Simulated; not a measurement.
One change: `C#C[SiH2][AlH][Cl]` becomes `C#C[SiH2]S`.

PBE0-D4/def2-TZVP geometries, multiplicity 1. Each molecule was computed in one conformer, which needn't be the lowest.

| property | `C#C[SiH2][AlH][Cl]` |
| --- | --- |
| HOMO–LUMO gap (B3LYP/def2-TZVPP) / eV | 5.13 |
| HOMO energy (B3LYP/def2-TZVPP) / eV | -7.35 |
| HOMO energy (ωB97M-V/def2-TZVPP) / eV | -9.53 |
| LUMO energy (PBE/def2-TZVPP) / eV | -2.80 |
| LUMO energy (ωB97M-V/def2-TZVPP) / eV | -0.36 |
| HOMO–LUMO gap (ωB97M-V/def2-TZVPP) / eV | 9.17 |

(1) What does the change do to each property? (Estimate.)

## Answers

(1) The calculation gave: 
| property | `C#C[SiH2]S` | shift |
| --- | --- | --- |
| HOMO–LUMO gap (B3LYP/def2-TZVPP) / eV | 6.50 | 1.37 |
| HOMO energy (B3LYP/def2-TZVPP) / eV | -7.28 | 0.07 |
| HOMO energy (ωB97M-V/def2-TZVPP) / eV | -9.73 | -0.20 |
| LUMO energy (PBE/def2-TZVPP) / eV | -1.50 | 1.30 |
| LUMO energy (ωB97M-V/def2-TZVPP) / eV | 1.34 | 1.70 |
| HOMO–LUMO gap (ωB97M-V/def2-TZVPP) / eV | 11.07 | 1.90 |

The zero-point energy changes by 3.2 kJ/mol with -3 modes.

B3LYP here is the variant with VWN-RPA as its local correlation; programs differ in this.

Positive LUMOs are unbound, so they and the gaps depend on the basis.

Wall-clock times of runs on species here (8 to 9 atoms): PBE0-D4/def2-TZVPP single point (2 runs), 1.8 to 3.2 s each; PBE0-D4/def2-TZVP vibrational analysis (2 runs), 88 s to 2 min each. They ran on 2 to 4 threads of Arm Neoverse V1 (where recorded). Some hosts were shared, so the times are rough. The program was a development build.
